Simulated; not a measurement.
Harmonic frequencies (cm⁻¹) at PBE0-D4/def2-TZVP from the program: 24, 30, 78, 166, 224, 346, 502, 587, 699, 706, 736, 756, 767, 872, 881, 918, 964, 968, 990, 1134, 1280, 1444, 1448, 2208, 2231, 2250, 2269, 3050, 3134, 3141.

Each molecule was computed in one conformer, which needn't be the lowest.

**Question.** Which molecule is it?
A. `C[SiH](F)[SiH2]O`
B. `CO[SiH](F)[SiH3]`
C. `C[SiH2]O[SiH2]F`
D. `C[SiH2][SiH](O)F`

**Answer.** C.

Wall-clock times of runs on species here: PBE0-D4/def2-TZVP vibrational analysis (4 runs), 2.8 to 11 min each. They ran on 4 threads of Arm Neoverse N1 or Arm Neoverse V1 (where recorded). Some shared hosts; development build.
